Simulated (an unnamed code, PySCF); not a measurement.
Molecule: C$_{3}$H$_{7}$O$_{2}$, charge 1, multiplicity 1. It need not be the lowest isomer of its formula. 
Structure (B3LYP-D3(BJ)/def2-TZVP (unnamed code) minimum search):
```
C
H 1 1.0960
H 1 1.0963 2 104.73
C 1 1.4798 2 106.05 3 -111.78
O 4 1.2777 1 118.61 2 54.63
H 5 0.9783 4 113.86 1 179.89
O 4 1.2827 5 117.12 6 -0.05
H 7 0.9764 4 113.01 5 -179.96
C 1 1.5245 2 112.31 3 122.05
H 9 1.0881 1 109.22 2 -58.73
H 9 1.0923 10 106.70 1 -121.30
H 9 1.0925 10 106.63 11 -117.40
```
Charge +1, spin multiplicity 1.

Total electronic energies in hartree. Valence correlation only, unless marked. Spin-orbit coupling is left out. Non-relativistic unless marked X2C. CBS marks a two-point X^-3 extrapolation of the correlation energy; Hartree-Fock from the larger set. [CCSD(T)-MP2]/basis is that difference in the basis named.

```
level                                                     program  energy (Eh)
-------------------------------------------------  --------------  -----------
HF-D3(BJ)/def2-TZVPD                                PySCF + dftd3   -267.34737
HF-D4/def2-TZVPD                                    PySCF + dftd4   -267.30876
B3LYP-D3(BJ)/def2-TZVPD                           unnamed + dftd3   -268.84938
PBE0/STO-3G                                               unnamed   -264.98957
PBE0/6-31G*                                               unnamed   -268.41410
PBE0/def2-QZVPP                                           unnamed   -268.54841
BHLYP-D3(BJ)/def2-TZVPD                           unnamed + dftd3   (withheld)
r2SCAN0-D4/def2-TZVPD                             unnamed + dftd4   -268.65466
HSE06/def2-TZVPD                                          unnamed   -268.51747
wB97M-V/def2-TZVPD                                        unnamed   -268.72545
B2GP-PLYP-D3(BJ)/def2-TZVPD                       unnamed + dftd3   -268.57252
B2GP-PLYP-D4/def2-TZVPD                           unnamed + dftd4   -268.57108
B2GP-PLYP/def2-TZVPD                                      unnamed   -268.56856
B2PLYP-D3(BJ)/def2-TZVPD                          unnamed + dftd3   -268.62537
PBE-QIDH/def2-TZVPD                                       unnamed   -268.48615
SCS-MP2/6-31G*                                            unnamed   -267.87623
SCS-MP2/cc-pVDZ                                           unnamed   -267.95579
CCSD/cc-pwCVTZ                                            unnamed   -268.28794
CCSD(T)/cc-pVTZ                                           unnamed   -268.31217
CCSD(T)/cc-pwCVTZ                                         unnamed   -268.32860
X2C-CCSD(T)/cc-pVTZ-DK                                    unnamed   -268.45985
CCSD(T) with core electrons/cc-pwCVTZ                     unnamed   -268.58000
RI-MP2/CBS(cc-pVTZ,cc-pVQZ)+[CCSD(T)-MP2]/cc-pVTZ         unnamed    -268.4474
```

Problem. Complete the blanks.

Solution. 
- BHLYP-D3(BJ)/def2-TZVPD, energy (Eh): -268.69186
